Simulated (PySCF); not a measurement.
Unrelated species, one level of theory. Computed, not measured: PySCF, TDDFT B3LYP/def2-SVPD, vertical, gas phase, core orbitals frozen in the response. Geometries: GFN2-xTB; one conformer of each isolated species. Triplets are in the Tamm–Dancoff approximation. 'Strongest' means the level of largest summed f among the lowest 8 singlets; it needn't be the same kind of state in each.

Question: Rank by computed lowest triplet energy, highest first.
A. `[SiH3]P1CCSCC1`
B. `C([SiH2]C)#P`
C. `[SiH3][SiH2][SiH2][SiH2][SiH3]`
D. `C=C(C)/P=C/C`
E. `CC[C@H](C)C#P`
F. `Fc1cccn1[SiH3]`
G. `C=CP=C(C)C`

Answer: C (5.07 eV), A (4.93 eV), F (4.25 eV), E (3.40 eV), B (3.18 eV), D (2.65 eV), G (2.52 eV).

```json
{"SMILES": "[SiH3][SiH2][SiH2][SiH2][SiH3]", "T1 (eV)": "5.07", "f (strongest)": "1.05", "α (au)": "160.3", "strongest (eV)": "5.94", "f (S1)": "1.052", "S1 mainly": "H→L (94%)"}
{"SMILES": "[SiH3]P1CCSCC1", "T1 (eV)": "4.93", "f (strongest)": "0.09", "α (au)": "121.4", "strongest (eV)": "5.85", "f (S1)": "0.001", "S1 mainly": "H→L+2 (78%)"}
{"SMILES": "Fc1cccn1[SiH3]", "T1 (eV)": "4.25", "f (strongest)": "0.07", "α (au)": "77.1", "strongest (eV)": "6.28", "f (S1)": "0.000", "S1 mainly": "H→L (99%)"}
{"SMILES": "CC[C@H](C)C#P", "T1 (eV)": "3.40", "f (strongest)": "0.50", "α (au)": "86.3", "strongest (eV)": "7.12", "f (S1)": "0.000", "S1 mainly": "H→L (44%)"}
{"SMILES": "C[SiH2]C#P", "T1 (eV)": "3.18", "f (strongest)": "0.53", "α (au)": "77.1", "strongest (eV)": "6.58", "f (S1)": "0.000", "S1 mainly": "H→L+1 (51%)"}
{"SMILES": "C=C(C)/P=C/C", "T1 (eV)": "2.65", "f (strongest)": "0.38", "α (au)": "93.3", "strongest (eV)": "4.82", "f (S1)": "0.006", "S1 mainly": "H-1→L (99%)"}
{"SMILES": "C=CP=C(C)C", "T1 (eV)": "2.52", "f (strongest)": "0.42", "α (au)": "95.8", "strongest (eV)": "4.65", "f (S1)": "0.026", "S1 mainly": "H-1→L (92%)"}
```

H and L stand for HOMO and LUMO.

- `[SiH3][SiH2][SiH2][SiH2][SiH3]`: Löwdin shares by element: HOMO silicon 71% or more (atoms not listed hold the other 29%); LUMO silicon 68% or more (atoms not listed hold the other 31%).
- `[SiH3]P1CCSCC1`: Löwdin shares by element: HOMO sulfur 69%, carbon 16% or more; LUMO silicon 27%, phosphorus 20%, hydrogen 15% or more (atoms not listed hold the other 39%).
- `Fc1cccn1[SiH3]`: Löwdin shares by element: HOMO carbon 79% (atoms not listed hold the other 21%); LUMO silicon 43%, hydrogen 36% or more (atoms not listed hold the other 21%).
- `CC[C@H](C)C#P`: Löwdin shares by element: HOMO (one of a set within 0.03 eV) carbon 53% or more, phosphorus 41%; LUMO phosphorus 51%, carbon 40% or more, hydrogen 4% or more.
- `C[SiH2]C#P`: Löwdin shares by element: HOMO (one of a set within 0.03 eV) carbon 50%, phosphorus 40%, silicon 7%; LUMO (one of a set within 0.03 eV) phosphorus 50%, carbon 37% or more, silicon 7%.
- `C=C(C)/P=C/C`: Löwdin shares by element: HOMO carbon 58% or more, phosphorus 24% (atoms not listed hold the other 19%); LUMO carbon 56% or more, phosphorus 30%.
- `C=CP=C(C)C`: Löwdin shares by element: HOMO carbon 54% or more, phosphorus 27% (atoms not listed hold the other 19%); LUMO carbon 56% or more, phosphorus 25% (atoms not listed hold the other 18%).

Run times: 7 timed runs behind this (TDDFT B3LYP/def2-SVPD; inputs of 9 to 18 atoms) took 7.1 s to 1.9 min of wall time each (median 40 s), on one thread of Arm Neoverse N1 (where recorded). Some hosts were shared, so the times are rough.
